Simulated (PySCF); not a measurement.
# Distorted geometries of Ra(BH4)2

Ra(BH4)2 (singlet). PySCF 2.14.0, RKS TPSS, Ra CRENBL with ECP78, B def2-SVP, H def2-SVP; non-relativistic Hamiltonian with scalar-relativistic core potentials where named; density fitting; no spin-orbit coupling. Relaxed geometry:

```xyz
11

Ra    0.0000    0.0000    0.0000
B     0.0000    0.0000    2.8857
H     0.0000    0.0000    4.0984
H     1.0108    0.5836    2.4131
H    -1.0108    0.5836    2.4131
H     0.0000   -1.1671    2.4131
B     0.0000    0.0000   -2.8857
H     0.0000    0.0000   -4.0984
H     1.0108   -0.5836   -2.4131
H    -1.0108   -0.5836   -2.4131
H     0.0000    1.1671   -2.4131
```

Task: Order these distorted geometries by energy above the relaxed one, lowest first.
A.
```xyz
11

Ra    0.0349    0.0128   -0.0311
B     0.0078   -0.0192    2.8999
H     0.0270   -0.0051    4.0700
H     1.0048    0.5792    2.3923
H    -0.9943    0.5409    2.4146
H    -0.0326   -1.1274    2.4056
B    -0.0217   -0.0159   -2.8321
H    -0.0552   -0.0227   -4.1107
H     1.0082   -0.5311   -2.4044
H    -0.9812   -0.5512   -2.3715
H     0.0023    1.1395   -2.4327
```
B.
```xyz
11

Ra   -0.0195   -0.1375    0.0720
B     0.0503   -0.0008    2.8434
H     0.0667   -0.0066    3.9997
H     0.8502    0.6702    2.4061
H    -1.0395    0.6534    2.4438
H     0.1186   -1.1292    2.3898
B    -0.0327    0.0088   -2.7811
H     0.0483   -0.0349   -4.1544
H     0.9904   -0.5847   -2.4197
H    -1.0640   -0.5832   -2.3463
H     0.0313    1.1445   -2.4534
```
C.
```xyz
11

Ra    0.0264    0.0082    0.0484
B     0.0009   -0.0049    2.8777
H    -0.0234    0.0521    4.0780
H     1.0559    0.5835    2.4076
H    -1.1080    0.5378    2.3746
H     0.0398   -1.1485    2.3764
B    -0.0296    0.0117   -2.8626
H     0.0528    0.0236   -4.0580
H     1.0307   -0.5996   -2.4264
H    -0.9751   -0.6058   -2.4185
H    -0.0703    1.1420   -2.3972
```

Result: C (0.16 eV), A (0.19 eV), B (0.70 eV).

Task: Which forces (eV/Å) act in the one that lies 0.16 eV up?

Result: 
```
Ra   0.01 -0.02 -0.67
B   -0.35  0.68 -0.46
H    0.01 -0.16  0.22
H   -0.67 -0.07  0.18
H    1.03 -0.25  0.33
H   -0.03 -0.21  0.23
B    1.22 -0.55 -0.05
H   -0.20  0.02 -0.40
H   -0.43  0.40  0.09
H   -0.70 -0.42  0.24
H    0.10  0.58  0.30
```
Forces carry noise of the integration grid, about 0.01 to 0.03 eV/Å.

No frequency check is given that shows the relaxed geometry to be a minimum.

Timing: 4 timed runs behind this (inputs of 11 atoms) took 5.4 to 38 s of wall time each, on 2 threads of Arm Neoverse V1. The hosts were shared with other jobs, which can slow a run.
